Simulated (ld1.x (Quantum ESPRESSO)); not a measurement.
Transferability test, PAW potential for Po

```json
{
  "Element": "polonium (Po)",
  "Generator": "ld1.x (Quantum ESPRESSO) 7.5",
  "Type": "PAW",
  "Functional": "PBE",
  "Relativity": "scalar-relativistic",
  "Frozen core": "[Xe] 4f14",
  "Valence charge": "16",
  "Reference configuration": "5d10 6s2 6p4",
  "Partial waves": "6s (bound): rcut 1.40, rcutus 1.75 bohr; 6s channel at -0.85 Ry: rcut 1.40, rcutus 1.75 bohr; 6p (bound): rcut 1.80, rcutus 2.25 bohr; 6p channel at 0.85 Ry: rcut 1.80, rcutus 2.25 bohr; 5d (bound): rcut 0.95, rcutus 1.00 bohr; 5d channel at 1.8 Ry: rcut 0.95, rcutus 1.00 bohr",
  "Local potential": "all-electron potential smoothed inside 2.10 bohr (lloc = -1)",
  "Core correction": "Bessel-smoothed model core, default radius (core density twice the valence density)",
  "Augmentation charge": "PSQ, inside the norm-conserving radii"
}
```

Energies are relative to the spin-unpolarised reference configuration 5d10 6s2 6p4; without spin polarisation the order of configurations can differ from experiment.

```
valence configuration  charge  ΔE all-electron (eV)  error AE − PS (meV)
         5d10 6s2 6p3      +1                 9.209                 -4.6
         5d10 6s2 6p2      +2                26.204                  -14
         5d10 6s2 6p1      +3                51.713                  -30
          5d9 6s2 6p5       0                29.352                  -67
       5d10 6s2 6p3.5    +0.5                 3.686                 -1.8
```

Q: What are ΔE and the potential's error for 5d10 6s1 6p5?

A: ΔE = 11.456 eV all-electron; the error (AE − PS) is -3.3 meV.

Q: What are ΔE and the potential's error for 5d9 6s2 6p4?

A: ΔE = 39.724 eV all-electron; the error (AE − PS) is -77 meV.

Levels in the configuration 5d10 6s2 6p3.5:

```csv
level,all-electron (eV),pseudo (eV)
5d,-37.331,-37.331
6s,-20.811,-20.812
6p,-9.173,-9.173
```

Cost: the run behind this took 2.4 s (wall time) on one thread (processor not recorded).
